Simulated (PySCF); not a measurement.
CBrF2, charge +1, singlet, at a GFN2-xTB geometry (a state made from the parent by changing its charge); PBE/6-31G run with PySCF.

Here is a job for PySCF.
```python
from pyscf import gto, scf, dft

mol = gto.M(
    atom='''
F    -1.556998   -1.012065    0.073744
C    -0.850154    0.027100    0.006400
F    -1.490798    1.105349   -0.098398
Br    0.929460   -0.028633    0.005242
''',
    basis='6-31g',
    charge=1,
    spin=0,
    verbose=4,
)

mf = dft.RKS(mol)
mf.xc = 'pbe'
mf.diis = False
mf.max_cycle = 100
mf.kernel()
```

Question: What does PySCF print? Leave out banner, timings and long lists.

Answer: 
```
PySCF version 2.14.0

[INPUT] verbose = 4
[INPUT] num. atoms = 4
[INPUT] num. electrons = 58
[INPUT] charge = 1
[INPUT] spin (= nelec alpha-beta = 2S) = 0
[INPUT] symmetry False subgroup None
[INPUT] Mole.unit = angstrom
[INPUT] Symbol           X                Y                Z      unit          X                Y                Z       unit  Magmom
[...]
nuclear repulsion = 252.630157070711
number of shells = 26
number of NR pGTOs = 156
number of NR cGTOs = 54
basis = 6-31g
ecp = {}

******** <class 'pyscf.dft.rks.RKS'> ********
method = RKS
initial guess = minao
damping factor = 0
level_shift factor = 0
DIIS disabled
SCF conv_tol = 1e-09
SCF conv_tol_grad = None
SCF max_cycles = 100
direct_scf = True
direct_scf_tol = 1e-13
XC library pyscf.dft.libxc version 7.1.2
    S. Lehtola, C. Steigemann, M. J. T. Oliveira, and M. A. L. Marques,  SoftwareX 7, 1–5 (2018)
XC functionals = pbe
    J. P. Perdew, K. Burke, and M. Ernzerhof,  Phys. Rev. Lett. 77, 3865 (1996)
    J. P. Perdew, K. Burke, and M. Ernzerhof,  Phys. Rev. Lett. 78, 1396 (1997)
    J. P. Perdew, K. Burke, and M. Ernzerhof,  Phys. Rev. Lett. 77, 3865 (1996)
    J. P. Perdew, K. Burke, and M. Ernzerhof,  Phys. Rev. Lett. 78, 1396 (1997)
radial grids:
    Treutler-Ahlrichs [JCP 102, 346 (1995); DOI:10.1063/1.469408] (M4) radial grids

becke partition: Becke, JCP 88, 2547 (1988); DOI:10.1063/1.454033
pruning grids: <function nwchem_prune>
grids dens level: 3
symmetrized grids: False
atomic radii adjust function: <function treutler_atomic_radii_adjust>
small_rho_cutoff = 0
Set gradient conv threshold to 3.16228e-05
Initial guess from minao.
tot grids = 63072
init E= -2810.56342375066
[...]
cycle= 1 E= -2810.3183252465  delta_E= 0.245  |g|= 0.808  |ddm|= 2.39
[...]
cycle= 2 E= -2809.55573280113  delta_E= 0.763  |g|= 1.99  |ddm|= 2.48
[...]
cycle= 3 E= -2808.7265621834  delta_E= 0.829  |g|= 2.38  |ddm|= 4.23
[...]
cycle= 4 E= -2804.09393948974  delta_E= 4.63  |g|= 4.49  |ddm|= 7.04
[...]
cycle= 5 E= -2806.24773529333  delta_E= -2.15  |g|= 3.74  |ddm|= 8.74
[...]
cycle= 6 E= -2799.54969012915  delta_E=  6.7  |g|= 6.11  |ddm|= 10.2
[...]
cycle= 7 E= -2803.30492449976  delta_E= -3.76  |g|= 5.38  |ddm|=   11
[...]
cycle= 8 E= -2792.40063237713  delta_E= 10.9  |g|= 7.17  |ddm|= 13.6
[...]
cycle= 9 E= -2791.50741352364  delta_E= 0.893  |g|= 6.42  |ddm|= 14.3
[...]
cycle= 10 E= -2766.04062531304  delta_E= 25.5  |g|= 5.61  |ddm|= 24.1
[...]
[...]
[...]
cycle= 69 E= -2377.42380494121  delta_E=  274  |g|= 10.4  |ddm|= 63.6
[...]
cycle= 70 E= -2651.16882798431  delta_E= -274  |g|= 4.16  |ddm|= 63.6
[...]
cycle= 71 E= -2377.42380494121  delta_E=  274  |g|= 10.4  |ddm|= 63.6
[...]
cycle= 72 E= -2651.16882798431  delta_E= -274  |g|= 4.16  |ddm|= 63.6
[...]
cycle= 73 E= -2377.42380494121  delta_E=  274  |g|= 10.4  |ddm|= 63.6
[...]
cycle= 74 E= -2651.16882798431  delta_E= -274  |g|= 4.16  |ddm|= 63.6
[...]
cycle= 75 E= -2377.42380494121  delta_E=  274  |g|= 10.4  |ddm|= 63.6
[...]
cycle= 76 E= -2651.16882798431  delta_E= -274  |g|= 4.16  |ddm|= 63.6
[...]
cycle= 77 E= -2377.42380494121  delta_E=  274  |g|= 10.4  |ddm|= 63.6
[...]
cycle= 78 E= -2651.16882798431  delta_E= -274  |g|= 4.16  |ddm|= 63.6
[...]
cycle= 79 E= -2377.42380494121  delta_E=  274  |g|= 10.4  |ddm|= 63.6
[...]
cycle= 80 E= -2651.16882798431  delta_E= -274  |g|= 4.16  |ddm|= 63.6
[...]
cycle= 81 E= -2377.42380494121  delta_E=  274  |g|= 10.4  |ddm|= 63.6
[...]
cycle= 82 E= -2651.16882798431  delta_E= -274  |g|= 4.16  |ddm|= 63.6
[...]
cycle= 83 E= -2377.42380494121  delta_E=  274  |g|= 10.4  |ddm|= 63.6
[...]
cycle= 84 E= -2651.16882798431  delta_E= -274  |g|= 4.16  |ddm|= 63.6
[...]
cycle= 85 E= -2377.42380494121  delta_E=  274  |g|= 10.4  |ddm|= 63.6
[...]
cycle= 86 E= -2651.16882798431  delta_E= -274  |g|= 4.16  |ddm|= 63.6
[...]
cycle= 87 E= -2377.42380494121  delta_E=  274  |g|= 10.4  |ddm|= 63.6
[...]
cycle= 88 E= -2651.16882798431  delta_E= -274  |g|= 4.16  |ddm|= 63.6
[...]
cycle= 89 E= -2377.42380494121  delta_E=  274  |g|= 10.4  |ddm|= 63.6
[...]
cycle= 90 E= -2651.16882798431  delta_E= -274  |g|= 4.16  |ddm|= 63.6
[...]
cycle= 91 E= -2377.42380494121  delta_E=  274  |g|= 10.4  |ddm|= 63.6
[...]
cycle= 92 E= -2651.16882798431  delta_E= -274  |g|= 4.16  |ddm|= 63.6
[...]
cycle= 93 E= -2377.42380494121  delta_E=  274  |g|= 10.4  |ddm|= 63.6
[...]
cycle= 94 E= -2651.16882798431  delta_E= -274  |g|= 4.16  |ddm|= 63.6
[...]
cycle= 95 E= -2377.42380494121  delta_E=  274  |g|= 10.4  |ddm|= 63.6
[...]
cycle= 96 E= -2651.16882798431  delta_E= -274  |g|= 4.16  |ddm|= 63.6
[...]
cycle= 97 E= -2377.42380494121  delta_E=  274  |g|= 10.4  |ddm|= 63.6
[...]
cycle= 98 E= -2651.16882798431  delta_E= -274  |g|= 4.16  |ddm|= 63.6
[...]
cycle= 99 E= -2377.42380494121  delta_E=  274  |g|= 10.4  |ddm|= 63.6
[...]
cycle= 100 E= -2651.16882798431  delta_E= -274  |g|= 4.16  |ddm|= 63.6
SCF not converged.
SCF energy = -2651.16882798431
```

The run did not converge; its last values are not results.
